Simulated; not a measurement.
Nudged elastic band run: FGeH8NSiSn

Input:

```yaml
crystal:
  periodic: [false, false, false]
  atoms:
    - { symbol: "N", position_ang: [-2.058019, 0.391148, 0.239022] }
    - { symbol: Si, position_ang: [-0.603352, -0.132841, -0.542208] }
    - { symbol: Sn, position_ang: [0.573486, -1.910293, 0.958025] }
    - { symbol: Ge, position_ang: [1.002187, 1.636627, -0.955771] }
    - { symbol: F, position_ang: [2.005504, 1.655808, 0.476923] }
    - { symbol: H, position_ang: [-2.069978, 0.607543, 1.216678] }
    - { symbol: H, position_ang: [-2.754727, 0.916197, -0.2541] }
    - { symbol: H, position_ang: [-0.966357, -0.698279, -1.865419] }
    - { symbol: H, position_ang: [2.195032, -2.144427, 0.469642] }
    - { symbol: H, position_ang: [-0.24857, -3.410162, 0.857834] }
    - { symbol: H, position_ang: [0.544262, -1.389814, 2.58799] }
    - { symbol: H, position_ang: [1.974481, 1.387417, -2.116947] }
    - { symbol: H, position_ang: [0.42635, 3.056374, -1.05687] }
basis:
  gaussian: { orbitals: def2-SVP }
hamiltonian:
  xc: hf
neb:
  order_check: false
  images: 7
  f_tol: 0.05
  max_iterations: 32
  initial_path: linear
  final_atoms:
    - { symbol: "N", position_ang: [-1.98595784, 0.50277368, 0.19493143] }
    - { symbol: Si, position_ang: [-0.55742174, -0.11993963, -0.5640421] }
    - { symbol: Sn, position_ang: [0.55713824, -1.88885175, 0.98884225] }
    - { symbol: Ge, position_ang: [1.01385988, 1.69248516, -0.84155055] }
    - { symbol: F, position_ang: [2.22372897, 1.4299803, 0.39042321] }
    - { symbol: H, position_ang: [-2.45571015, 1.31087241, -0.16547948] }
    - { symbol: H, position_ang: [-2.63480015, -0.10962888, 0.65041936] }
    - { symbol: H, position_ang: [-0.77466682, -0.71407256, -1.91339364] }
    - { symbol: H, position_ang: [2.02029776, -2.44051662, 0.29752996] }
    - { symbol: H, position_ang: [-0.48973783, -3.23732703, 1.17553981] }
    - { symbol: H, position_ang: [0.8619947, -1.23580747, 2.53620473] }
    - { symbol: H, position_ang: [1.79026371, 1.68213606, -2.16307986] }
    - { symbol: H, position_ang: [0.45131029, 3.09319432, -0.57154611] }
```

Run as:

```bash
$ dft run input.yaml --threads 2 --pin off --max-ram 3072MiB --backend cpu --events-out ev --progress --plain --runs-dir out
```

Output, in part (warnings, iteration lines, the closing report on the highest movable image, with atoms numbered from 0):

```
NEB end point (image 0): max|allowed force component| = 1.139e-2 eV/Å (the criterion of neb.relax_end_points is 1.000e-2)
NEB end point (image 8): max|allowed force component| = 8.575e-3 eV/Å (the criterion of neb.relax_end_points is 1.000e-2)
NEB iter   1: max|band force component| = 9.348e-1 eV/Å  barrier→ = 0.1991 eV  barrier← = 0.1991 eV  Δτ_max = 0.2000 Å  (322 SCF iters)
NEB iter   2: max|band force component| = 9.006e-1 eV/Å  barrier→ = 0.2157 eV  barrier← = 0.2157 eV  Δτ_max = 0.1985 Å  (234 SCF iters)
NEB iter   3: max|band force component| = 3.508e-1 eV/Å  barrier→ = 0.0847 eV  barrier← = 0.0847 eV  CI = image 4  Δτ_max = 0.0840 Å  (232 SCF iters)
NEB iter   4: max|band force component| = 3.151e-1 eV/Å  barrier→ = 0.0744 eV  barrier← = 0.0744 eV  CI = image 4  Δτ_max = 0.0565 Å  (245 SCF iters)
NEB iter   5: max|band force component| = 2.668e-1 eV/Å  barrier→ = 0.0622 eV  barrier← = 0.0623 eV  CI = image 5  Δτ_max = 0.1559 Å  (228 SCF iters)
NEB iter   6: max|band force component| = 1.569e-1 eV/Å  barrier→ = 0.0486 eV  barrier← = 0.0487 eV  CI = image 5  Δτ_max = 0.1231 Å  (239 SCF iters)
NEB iter   7: max|band force component| = 2.048e-1 eV/Å  barrier→ = 0.0383 eV  barrier← = 0.0383 eV  CI = image 5  Δτ_max = 0.0623 Å  (240 SCF iters)
NEB iter   8: max|band force component| = 1.317e-1 eV/Å  barrier→ = 0.0365 eV  barrier← = 0.0365 eV  CI = image 5  Δτ_max = 0.0623 Å  (240 SCF iters)
NEB iter   9: max|band force component| = 1.060e-1 eV/Å  barrier→ = 0.0353 eV  barrier← = 0.0353 eV  CI = image 5  Δτ_max = 0.0624 Å  (242 SCF iters)
NEB iter  10: max|band force component| = 1.546e-1 eV/Å  barrier→ = 0.0348 eV  barrier← = 0.0348 eV  CI = image 5  Δτ_max = 0.0312 Å  (242 SCF iters)
NEB iter  11: max|band force component| = 8.347e-2 eV/Å  barrier→ = 0.0342 eV  barrier← = 0.0342 eV  CI = image 5  Δτ_max = 0.0311 Å  (235 SCF iters)
NEB iter  12: max|band force component| = 6.273e-2 eV/Å  barrier→ = 0.0339 eV  barrier← = 0.0339 eV  CI = image 5  Δτ_max = 0.0148 Å  (217 SCF iters)
NEB iter  13: max|band force component| = 4.553e-2 eV/Å  barrier→ = 0.0335 eV  barrier← = 0.0335 eV  CI = image 5  Δτ_max = 0.0000 Å  (460 SCF iters)
Total energy: -74443.53815895 eV, -2735.7495676988 hartree
Atom 0 at    -2.022359     0.561087    -0.069952 Å, force     0.015378    -0.005875    -0.007071 eV/Å
Atom 1 at    -0.521304    -0.087490    -0.633784 Å, force    -0.012806     0.008349     0.000321 eV/Å
Atom 2 at     0.430660    -1.984878     0.887983 Å, force     0.001445     0.003017     0.001120 eV/Å
Atom 3 at     1.102116     1.698997    -0.668977 Å, force    -0.003253    -0.008810     0.004224 eV/Å
Atom 4 at     2.125388     1.413180     0.715847 Å, force     0.001473     0.006760    -0.004742 eV/Å
Atom 5 at    -2.117994     1.488568     0.290901 Å, force    -0.003509    -0.004071     0.000073 eV/Å
Atom 6 at    -2.819046    -0.007387     0.138743 Å, force    -0.001788     0.005990     0.000327 eV/Å
Atom 7 at    -0.633144    -0.609578    -2.020935 Å, force     0.001414    -0.004486    -0.000870 eV/Å
Atom 8 at     1.995979    -2.454526     0.380490 Å, force     0.001803    -0.004358    -0.001969 eV/Å
Atom 9 at    -0.587253    -3.366740     0.813715 Å, force    -0.000534     0.001418     0.002636 eV/Å
Atom 10 at     0.497986    -1.473085     2.518067 Å, force    -0.001332     0.000330    -0.000571 eV/Å
Atom 11 at     2.046408     1.682483    -1.874124 Å, force    -0.002503     0.003918     0.000496 eV/Å
Atom 12 at     0.522864     3.104668    -0.463175 Å, force     0.004214    -0.002180     0.006025 eV/Å
Dipole moment:    -0.592424     0.155596    -0.267144 e Å
```

It converged. Beside the main top the profile has a ripple of under 15 meV (maxima at images 2, 5), which may be a very shallow well or noise. The order of the stationary point at the top wasn't checked.

Final band (atoms are numbered from 1 in the order of the input):

```json
{"image": "0", "path coordinate (Å)": "0.00", "energy (kcal/mol)": "0.0", "dihedral H6–N1–Si2–Ge4 (°)": "-75"}
{"image": "1", "path coordinate (Å)": "0.47", "energy (kcal/mol)": "0.0", "dihedral H6–N1–Si2–Ge4 (°)": "-71"}
{"image": "2", "path coordinate (Å)": "0.95", "energy (kcal/mol)": "0.4", "dihedral H6–N1–Si2–Ge4 (°)": "-67"}
{"image": "3", "path coordinate (Å)": "1.42", "energy (kcal/mol)": "0.3", "dihedral H6–N1–Si2–Ge4 (°)": "-61"}
{"image": "4", "path coordinate (Å)": "1.89", "energy (kcal/mol)": "0.5", "dihedral H6–N1–Si2–Ge4 (°)": "-41"}
{"image": "5", "path coordinate (Å)": "2.36", "energy (kcal/mol)": "0.8", "dihedral H6–N1–Si2–Ge4 (°)": "-8"}
{"image": "6", "path coordinate (Å)": "2.68", "energy (kcal/mol)": "0.4", "dihedral H6–N1–Si2–Ge4 (°)": "23"}
{"image": "7", "path coordinate (Å)": "2.99", "energy (kcal/mol)": "0.1", "dihedral H6–N1–Si2–Ge4 (°)": "44"}
{"image": "8", "path coordinate (Å)": "3.30", "energy (kcal/mol)": "0.0", "dihedral H6–N1–Si2–Ge4 (°)": "51"}
```

Time of the run: 6.3 min on 2 threads of Arm Neoverse V2 (shared host), peak memory 0.47 GiB.
